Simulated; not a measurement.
`C=C[CH2][Ga]([CH2]C=C)[CH2]C=C`, 25 atoms. Charge 0, multiplicity 1. Correlated methods include outer-core shells of Ga, which these sets cover unevenly. Scalar relativity is left out up to krypton. Hardware: A = 4 threads of an AMD EPYC 7R13 on a shared host and a share of an NVIDIA H100 80 GB; B = 4 threads of an AMD EPYC 7R13 on a shared host. Correlated methods freeze the cores.

Give the basis size and wall time and peak host memory of each of these runs. RKS PBE0-D4/def2-QZVPP energy [A]; direct RPA on PBE orbitals/def2-TZVPP energy [A]; RKS B3LYP-D4/def2-TZVPP energy and forces [A]; RKS ωB97M-V/def2-SVP energy [B]; RKS PBE0-D4/def2-SVP energy [B]; RKS PBE-D4/def2-TZVPP energy and forces [A]; RKS ωB97M-V/def2-TZVPP energy and forces [A]; RHF-CCSD(T)/def2-SVP energy [A]; RHF-MP2/def2-QZVPP energy [A]; RKS B97M-V/def2-TZVPP energy [A]; RHF-CCSD(T)/def2-TZVPP energy [A]; RKS PBE0-D4/def2-TZVP relaxation (73 steps) [A]. (Estimate.)

The calculation gave: Other jobs shared the machine, so times are rough.

```json
{"level": "RKS B3LYP-D4/def2-TZVPP", "job": "energy and forces [A]", "functions": "537", "wall time": "3.2 s", "peak host memory (GiB)": "1.3"}
{"level": "RKS PBE-D4/def2-TZVPP", "job": "energy and forces [A]", "functions": "537", "wall time": "3.5 s", "peak host memory (GiB)": "1.1"}
{"level": "RKS B97M-V/def2-TZVPP", "job": "energy [A]", "functions": "537", "wall time": "3.8 s", "peak host memory (GiB)": "1.3"}
{"level": "RKS ωB97M-V/def2-TZVPP", "job": "energy and forces [A]", "functions": "537", "wall time": "4.9 s", "peak host memory (GiB)": "1.4"}
{"level": "RHF-CCSD(T)/def2-SVP", "job": "energy [A]", "functions": "233", "wall time": "5.5 s", "peak host memory (GiB)": "0.86"}
{"level": "RKS PBE0-D4/def2-QZVPP", "job": "energy [A]", "functions": "1052", "wall time": "6 s", "peak host memory (GiB)": "1.7"}
{"level": "RKS PBE0-D4/def2-SVP", "job": "energy [B]", "functions": "233", "wall time": "9 s", "peak host memory (GiB)": "1.3"}
{"level": "direct RPA on PBE orbitals/def2-TZVPP", "job": "energy [A]", "functions": "537", "wall time": "9.5 s", "peak host memory (GiB)": "3"}
{"level": "RHF-MP2/def2-QZVPP", "job": "energy [A]", "functions": "1052", "wall time": "15 s", "peak host memory (GiB)": "1.9"}
{"level": "RKS ωB97M-V/def2-SVP", "job": "energy [B]", "functions": "233", "wall time": "24 s", "peak host memory (GiB)": "1.6"}
{"level": "RHF-CCSD(T)/def2-TZVPP", "job": "energy [A]", "functions": "537", "wall time": "91 s", "peak host memory (GiB)": "2.9"}
{"level": "RKS PBE0-D4/def2-TZVP", "job": "relaxation (73 steps) [A]", "functions": "417", "wall time": "2.3 min", "peak host memory (GiB)": "1.2"}
```

B3LYP here is the variant with VWN-RPA as its local correlation; programs differ in this.
